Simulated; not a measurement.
Consider the ligand exchange at the Si–Cl bond: `CO[Si](C)(O)Cl` + HBr → `CO[Si](C)(O)Br` + HCl.

Program: an electronic-structure code. Geometries: PBE0-D4/def2-TZVP. ΔE: electronic, gas phase. CCSD(T)/CBS is the MP2 limit (def2-TZVPP, def2-QZVPP) plus CCSD(T) − MP2 in def2-TZVPP, frozen cores. This one scheme is used for every species. DFT in def2-TZVPP. B3LYP here is the variant with VWN-RPA as its local correlation; programs differ in this. For Br outer-core shells are correlated without core-valence functions, which leaves a few kJ/mol of doubt a bond. Scalar relativity is left out up to krypton. One conformer a species, not always the lowest.

| level | ΔE (kcal/mol) | difference from CCSD(T)/CBS |
| --- | --- | --- |
| PBE-D4 | 1.0 | 0.4 |
| ωB97X-V | 1.5 | 0.9 |
| B2PLYP | 1.6 | 1.0 |
| PBE0 | 1.2 | 0.6 |
| B3LYP | 1.9 | 1.3 |
| HF/def2-TZVPP | 1.9 | 1.3 |
| MP2/def2-TZVPP | 0.7 | 0.1 |
| SCS-MP2/def2-TZVPP | 1.1 | 0.5 |
| MP2/def2-QZVPP | 0.5 | -0.1 |
| MP2/CBS(def2) | 0.2 | -0.4 |
| CCSD(T)/CBS | 0.6 | 0 |

Largest T1 diagnostic among the species: 0.010.

In def2-TZVPP, CCSD(T) changes the Hartree–Fock value by −0.8 kcal/mol (the triples alone add −0.1 kcal/mol) and MP2 changes it by −1.2 kcal/mol.

CCSD(T)/CBS has its own doubt, a few kJ/mol and more with outer-core shells, so smaller differences from it don't rank the levels.

Wall times of runs on species here (2 to 13 atoms): PBE0-D4/def2-TZVPP single point (4 runs), 0.2 to 5.5 s each on 2 threads, plus one NVIDIA H100 GPU for 2 of the runs; PBE0-D4/def2-TZVP relaxation (4 runs), 0.65 to 51 s each on 2 threads, plus one NVIDIA H100 GPU for 2 of the runs. The processor was AMD EPYC 7R13 (where recorded). Some hosts and some GPUs were shared with other jobs. The program was a development build.
